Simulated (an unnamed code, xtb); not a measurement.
One start, two levels: AlBCl4, start arrangement: three ligands on one centre, atom Al1.

```xyz
6

Al    -0.1270    -0.4978    -0.1330
B      0.5065     0.8451     1.2805
Cl    -0.4733     0.5442    -2.0739
Cl    -2.0307    -1.4556     0.5240
Cl     1.4159    -2.0809    -0.4266
Cl     0.7085     2.6448     0.8290
```
Charge 0, spin multiplicity 1.

With GFN2-xTB as run in xtb the first stationary point (minimum) lies 2.20 eV below the start; the atoms rearrange to a network that is three-dimensional, 6 bonds (1 Al with 4 neighbours, 1 B with 3 neighbours, 3 Cl with 1 neighbour, 1 Cl with 2 neighbours); point group Cs.

Task: What does PBE0-D3(BJ)/def2-TZVP, restricted as run in the unnamed code give from the same start?

Result: A different structure: the first stationary point (very flat minimum (lowest mode 8 cm⁻¹; its symmetry is not resolved)) lies 2.77 eV below the start; the atoms rearrange to a network that is three-dimensional, 5 bonds (1 Al with 3 neighbours, 1 B with 3 neighbours, 4 Cl with 1 neighbour), SMILES Cl[B](Cl)[Al]([Cl])[Cl]; point group C2v.
Bonds (Å): Al1–B2 2.112, Al1–Cl4 2.087, Al1–Cl5 2.087, B2–Cl3 1.745, B2–Cl6 1.745; angles (°): B2–Al1–Cl4 120.9, B2–Al1–Cl5 120.9, Cl4–Al1–Cl5 118.2, Al1–B2–Cl3 120.8, Al1–B2–Cl6 120.9, Cl3–B2–Cl6 118.3.  Bonds are judged by distance (1.2 times the sum of covalent radii, 1.32 for bridging hydrogen, 1.5 where pieces are held stiffly; atoms across a flat four-ring of two O, N, S or halogen bridges, and doubly bridged s-block atoms, are not joined).
